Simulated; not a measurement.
Reactions of `[SiH3][O][Sc]([Cl])[Cl]`.

Gas-phase electronic energies from the program, PBE0-D4/def2-TZVP geometries. CBS: MP2 limit from def2 TZ/QZ plus the TZ coupled-cluster correction, frozen cores. This one scheme is used for every species. def2 core potentials past Kr. For Sb, Sc outer-core shells are correlated without core-valence functions, which leaves a few kJ/mol of doubt a bond. Scalar relativity is left out up to krypton. One conformer a species, not always the lowest.

**Question.** Order these by ΔE at CCSD(T)/CBS, lowest first. (Estimate.)
A. `[SiH3][O][Sc]([Cl])[Cl]` + `[NH2][SbH2]` → `[SiH3][NH][SbH2]` + `[OH][Sc]([Cl])[Cl]`
B. `[SiH3][O][Sc]([Cl])[Cl]` + CH₃OH → `C[O][Sc]([Cl])[O][SiH3]` + HCl
C. `[SiH3][O][Sc]([Cl])[Cl]` + H–F → `[F][Sc]([Cl])[Cl]` + `O[SiH3]`
D. `[SiH3][O][Sc]([Cl])[Cl]` + `CBN` → `CBN[SiH3]` + `[OH][Sc]([Cl])[Cl]`
E. `[SiH3][O][Sc]([Cl])[Cl]` + NH₃ → `[NH2][Sc]([Cl])[Cl]` + `O[SiH3]`
F. `[SiH3][O][Sc]([Cl])[Cl]` + `COCN` → `NCOC[SiH3]` + `[OH][Sc]([Cl])[Cl]`

**Answer.** C (-9.7 kJ/mol), B (+28.4 kJ/mol), A (+52.0 kJ/mol), D (+72.3 kJ/mol), E (+95.3 kJ/mol), F (+131.4 kJ/mol).

Largest T1 diagnostic: 0.015, for `[F][Sc]([Cl])[Cl]`.

Wall times of runs on species here: PBE0-D4/def2-TZVP vibrational analysis (14 runs), 1.2 s to 2.9 min each. They ran on 2 to 4 threads of various AMD EPYC, Arm Neoverse and Intel Xeon processors (where recorded), plus one NVIDIA H100 GPU for one of the runs. Some shared hosts and GPUs; development build.
